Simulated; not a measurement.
The numbers below are computed, except where a source is named.
No65+, 37 electrons, occupied as [Kr] 4d1. Code: a radial shooting solver on a logarithmic mesh with Libxc functionals. Model: non-relativistic Kohn-Sham, TPSS, spin-polarised, spherical densities, point nucleus; open shells are filled with parallel spins first (spin-orbit coupling, left out, can overturn this in heavy ions); meta-GGA in the generalised Kohn-Sham scheme; relativity is left out, which matters for an element this heavy.

Unscreened Slater integrals over Kohn-Sham orbitals (hartree). They are taken over the spin-up orbitals.

| integral | value |
|---|---|
| F0(4d,4d) | 3.3549 |
| F2(4d,4d) | 1.7097 |
| F4(4d,4d) | 1.1694 |
| F0(4d,4p) | 3.2583 |
| F2(4d,4p) | 1.6559 |
| G1(4d,4p) | 1.9635 |
| G3(4d,4p) | 1.2837 |
| F0(4d,4s) | 3.2222 |
| G2(4d,4s) | 1.4758 |
| F0(4d,3d) | 4.2573 |
| F2(4d,3d) | 1.3258 |
| F4(4d,3d) | 0.67744 |
| G0(4d,3d) | 0.40630 |
| G2(4d,3d) | 0.53354 |
| G4(4d,3d) | 0.42651 |
| F0(4p,4p) | 3.1842 |
| F2(4p,4p) | 1.6561 |
| F0(4p,4s) | 3.1515 |
| G1(4p,4s) | 2.1018 |
| F0(4p,3d) | 4.0389 |
| F2(4p,3d) | 1.1686 |
| G1(4p,3d) | 0.37448 |
| G3(4p,3d) | 0.38046 |
| F0(4s,4s) | 3.1226 |
| F0(4s,3d) | 3.9535 |
| G2(4s,3d) | 0.35020 |
| F0(3d,3d) | 7.4292 |
| F2(3d,3d) | 3.8494 |
| F4(3d,3d) | 2.4921 |

Derived for the open shells (J is the average intra-shell exchange parameter used in DFT+U). 4d: Racah B = F2/49 - 5 F4/441 = 0.02163 hartree, C = 35 F4/441 = 0.09281 hartree, C/B = 4.29, F4/F2 = 0.684, J = (F2 + F4)/14 = 0.2056 hartree.

The run behind this took 0.14 s of wall time on one thread (processor not recorded).
